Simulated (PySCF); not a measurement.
Sb2, charge +1, doublet, at a GFN2-xTB geometry (a state made from the parent by changing its charge; the spin is typed, not shown lowest) (core potentials on Sb); PBE/def2-SVP, IEF-PCM(2-propanol) (PySCF).

Input for PySCF:
```python
from pyscf import gto, scf, dft, solvent

mol = gto.M(
    atom='''
Sb   -0.000000   -0.000000   -1.344861
Sb    0.000000    0.000000    1.344861
''',
    basis='def2-svp',
    ecp={'Sb': 'def2-svp'},
    charge=1,
    spin=1,
    verbose=4,
)

mf = dft.UKS(mol)
mf.xc = 'pbe'
mf = mf.PCM()
mf.with_solvent.method = 'IEF-PCM'
mf.with_solvent.eps = 19.264
mf.kernel()
mf.analyze()
```

Predict the main parts of the log of this PySCF run.


```
PySCF version 2.14.0

[INPUT] verbose = 4
[INPUT] num. atoms = 2
[INPUT] num. electrons = 45
[INPUT] charge = 1
[INPUT] spin (= nelec alpha-beta = 2S) = 1
[INPUT] symmetry False subgroup None
[INPUT] Mole.unit = angstrom
[INPUT] Symbol           X                Y                Z      unit          X                Y                Z       unit  Magmom
[INPUT]  1 Sb     0.000000000000   0.000000000000  -1.344861000000 AA    0.000000000000   0.000000000000  -2.541418965609 Bohr   0.0
[INPUT]  2 Sb     0.000000000000   0.000000000000   1.344861000000 AA    0.000000000000   0.000000000000   2.541418965609 Bohr   0.0

nuclear repulsion = 104.075716589551
number of shells = 20
number of NR pGTOs = 122
number of NR cGTOs = 52
basis = def2-svp
ecp = {'Sb': 'def2-svp'}

******** <class 'pyscf.solvent._attach_solvent.PCMUKS'> ********
method = PCMUKS
initial guess = minao
damping factor = 0
level_shift factor = 0
DIIS = <class 'pyscf.scf.diis.CDIIS'>
diis_start_cycle = 1
diis_space = 8
diis_damp = 0
SCF conv_tol = 1e-09
SCF conv_tol_grad = None
SCF max_cycles = 50
direct_scf = True
direct_scf_tol = 1e-13
number electrons alpha = 23  beta = 22
XC library pyscf.dft.libxc version 7.1.2
    S. Lehtola, C. Steigemann, M. J. T. Oliveira, and M. A. L. Marques,  SoftwareX 7, 1–5 (2018)
XC functionals = pbe
    J. P. Perdew, K. Burke, and M. Ernzerhof,  Phys. Rev. Lett. 77, 3865 (1996)
    J. P. Perdew, K. Burke, and M. Ernzerhof,  Phys. Rev. Lett. 78, 1396 (1997)
    J. P. Perdew, K. Burke, and M. Ernzerhof,  Phys. Rev. Lett. 77, 3865 (1996)
    J. P. Perdew, K. Burke, and M. Ernzerhof,  Phys. Rev. Lett. 78, 1396 (1997)
radial grids:
    Treutler-Ahlrichs [JCP 102, 346 (1995); DOI:10.1063/1.469408] (M4) radial grids

becke partition: Becke, JCP 88, 2547 (1988); DOI:10.1063/1.454033
pruning grids: <function nwchem_prune>
grids dens level: 3
symmetrized grids: False
atomic radii adjust function: <function treutler_atomic_radii_adjust>
small_rho_cutoff = 0
******** <class 'pyscf.solvent.pcm.PCM'> (In testing) ********

WARN: PCM is an experimental feature. It is still in testing.
Features and APIs may be changed in the future.

lebedev_order = 29 (302 grids per sphere)
eps = 19.264
frozen = False
Set gradient conv threshold to 3.16228e-05
tot grids = 43920
PCM E_diel = -0.788978622084309
Solvent Energy = -0.788978622084309
init E= -431.083265297112

PCM E_diel = -0.0839379654224217
Solvent Energy = -0.0839379654224217
cycle= 1 E= -479.036474918719  delta_E=  -48  |g|=  2.1  |ddm|=  9.9
PCM E_diel = -0.107495293789464
Solvent Energy = -0.107495293789464
cycle= 2 E= -479.610366408933  delta_E= -0.574  |g|=  1.4  |ddm|= 5.73
PCM E_diel = -0.0862172496495518
Solvent Energy = -0.0862172496495518
cycle= 3 E= -480.282891847992  delta_E= -0.673  |g|= 0.142  |ddm|= 2.12
PCM E_diel = -0.0887012037082342
Solvent Energy = -0.0887012037082342
cycle= 4 E= -480.294472428821  delta_E= -0.0116  |g|= 0.0349  |ddm|= 0.37
PCM E_diel = -0.0879112292490382
Solvent Energy = -0.0879112292490382
cycle= 5 E= -480.295617328795  delta_E= -0.00114  |g|= 0.00285  |ddm|= 0.0652
PCM E_diel = -0.0879162148066547
Solvent Energy = -0.0879162148066547
cycle= 6 E= -480.295622174997  delta_E= -4.85e-06  |g|= 8.49e-05  |ddm|= 0.00763
PCM E_diel = -0.0879167481238618
Solvent Energy = -0.0879167481238618
cycle= 7 E= -480.295622181745  delta_E= -6.75e-09  |g|= 5.31e-06  |ddm|= 0.000335
PCM E_diel = -0.0879167496303402
Solvent Energy = -0.0879167496303402
cycle= 8 E= -480.29562218198  delta_E= -2.36e-10  |g|= 4.08e-06  |ddm|= 0.000109
PCM E_diel = -0.0879167505125725
Solvent Energy = -0.0879167505125725
Extra cycle  E= -480.295622182185  delta_E= -2.04e-10  |g|= 4.06e-06  |ddm|= 0.000103
converged SCF energy = -480.295622182185  <S^2> = 0.75103757  2S+1 = 2.0010373
**** SCF Summaries ****
Total Energy =                        -480.295622182184729
Nuclear Repulsion Energy =             104.075716589550893
One-electron Energy =                -1036.762009626845384
Two-electron Energy =                  452.478587605622351
Two-electron Coulomb Energy =          490.943330650103235
DFT Exchange-Correlation Energy =      -38.464743044480883
**** MO energy ****
                             alpha | beta                alpha | beta
MO #1   energy= -5.57122188748146  | -5.57023669996186  occ= 1 | 1
MO #2   energy= -5.57119102890273  | -5.57020589230614  occ= 1 | 1
MO #3   energy= -3.8458186051329   | -3.84359061588518  occ= 1 | 1
MO #4   energy= -3.84578766815931  | -3.84356033001678  occ= 1 | 1
MO #5   energy= -3.83656806760349  | -3.83617537362035  occ= 1 | 1
MO #6   energy= -3.83653754395757  | -3.83614496565887  occ= 1 | 1
MO #7   energy= -3.83421350607471  | -3.83381548968441  occ= 1 | 1
MO #8   energy= -3.83377221618072  | -3.83337532677068  occ= 1 | 1
MO #9   energy= -1.284951470433    | -1.28162502608913  occ= 1 | 1
MO #10  energy= -1.28238060203826  | -1.27895339042895  occ= 1 | 1
MO #11  energy= -1.28126582533944  | -1.27849183091287  occ= 1 | 1
MO #12  energy= -1.28114660271444  | -1.27843001091825  occ= 1 | 1
MO #13  energy= -1.28076920400565  | -1.27812710437603  occ= 1 | 1
MO #14  energy= -1.27756160797099  | -1.27531373625954  occ= 1 | 1
MO #15  energy= -1.27592855851007  | -1.27487319634269  occ= 1 | 1
MO #16  energy= -1.27307048061296  | -1.27266880750666  occ= 1 | 1
MO #17  energy= -1.26943769482852  | -1.26906201628859  occ= 1 | 1
MO #18  energy= -1.26744022734279  | -1.26692161330954  occ= 1 | 1
MO #19  energy= -0.583252424934103 | -0.569287685602188 occ= 1 | 1
MO #20  energy= -0.48624091846785  | -0.473829930612597 occ= 1 | 1
MO #21  energy= -0.275015282195188 | -0.267576820269663 occ= 1 | 1
MO #22  energy= -0.263729587498628 | -0.240144760417847 occ= 1 | 1
MO #23  energy= -0.246933064132032 | -0.233471695015077 occ= 1 | 0
MO #24  energy= -0.192842109075971 | -0.170712387720684 occ= 0 | 0
MO #25  energy= -0.176817957876162 | -0.165294847053553 occ= 0 | 0
MO #26  energy= -0.0801661212540301 | -0.072515118365672 occ= 0 | 0
MO #27  energy= 0.0995940063782106 | 0.111653584593012  occ= 0 | 0
MO #28  energy= 0.171688688722157  | 0.176332020769614  occ= 0 | 0
MO #29  energy= 0.176051588440357  | 0.192826399809414  occ= 0 | 0
MO #30  energy= 0.18491665969679   | 0.193853770049623  occ= 0 | 0
MO #31  energy= 0.189792596554499  | 0.198385303765226  occ= 0 | 0

spin_pop of  0 Sb 4s       -0.00000
spin_pop of  0 Sb 5s        0.00100
spin_pop of  0 Sb 6s       -0.00040
spin_pop of  0 Sb 7s        0.00012
spin_pop of  0 Sb 4px       0.00004
spin_pop of  0 Sb 4py       0.00050
spin_pop of  0 Sb 4pz       0.00687
spin_pop of  0 Sb 5px      -0.00025
spin_pop of  0 Sb 5py       0.00009
spin_pop of  0 Sb 5pz       0.00119
spin_pop of  0 Sb 6px      -0.00077
spin_pop of  0 Sb 6py       0.03269
spin_pop of  0 Sb 6pz       0.44921
spin_pop of  0 Sb 7px      -0.00011
spin_pop of  0 Sb 7py      -0.00002
spin_pop of  0 Sb 7pz       0.00005
spin_pop of  0 Sb 4dxy      0.00188
spin_pop of  0 Sb 4dyz     -0.00062
spin_pop of  0 Sb 4dz^2    -0.00005
spin_pop of  0 Sb 4dxz     -0.00166
spin_pop of  0 Sb 4dx2-y2    0.00006
spin_pop of  0 Sb 5dxy      0.00652
spin_pop of  0 Sb 5dyz      0.00085
spin_pop of  0 Sb 5dz^2     0.00107
spin_pop of  0 Sb 5dxz      0.00177
spin_pop of  0 Sb 5dx2-y2   -0.00003
spin_pop of  1 Sb 4s       -0.00000
spin_pop of  1 Sb 5s        0.00100
spin_pop of  1 Sb 6s       -0.00040
spin_pop of  1 Sb 7s        0.00012
spin_pop of  1 Sb 4px       0.00004
spin_pop of  1 Sb 4py       0.00050
spin_pop of  1 Sb 4pz       0.00687
spin_pop of  1 Sb 5px      -0.00025
spin_pop of  1 Sb 5py       0.00009
spin_pop of  1 Sb 5pz       0.00119
spin_pop of  1 Sb 6px      -0.00077
spin_pop of  1 Sb 6py       0.03269
spin_pop of  1 Sb 6pz       0.44921
spin_pop of  1 Sb 7px      -0.00011
spin_pop of  1 Sb 7py      -0.00002
spin_pop of  1 Sb 7pz       0.00005
spin_pop of  1 Sb 4dxy      0.00188
spin_pop of  1 Sb 4dyz     -0.00062
spin_pop of  1 Sb 4dz^2    -0.00005
spin_pop of  1 Sb 4dxz     -0.00166
spin_pop of  1 Sb 4dx2-y2    0.00006
spin_pop of  1 Sb 5dxy      0.00652
spin_pop of  1 Sb 5dyz      0.00085
spin_pop of  1 Sb 5dz^2     0.00107
spin_pop of  1 Sb 5dxz      0.00177
spin_pop of  1 Sb 5dx2-y2   -0.00003
In total            23.00000 | 22.00000

WARN: System has nonzero charge 1; the dipole moment is origin-dependent.
Location of origin: [0. 0. 0.]

Dipole moment(X, Y, Z, Debye):  0.00000, -0.00000, -0.00000
```

The hole sits in one of the two bonding π orbitals (one component of a ²Π state), which is why the π and π* pairs are not degenerate. The orbital labels on the spin_pop lines should not be read literally: the unpaired electron is in valence 5p orbitals perpendicular to the bond, although the largest entry is printed as 6pz.
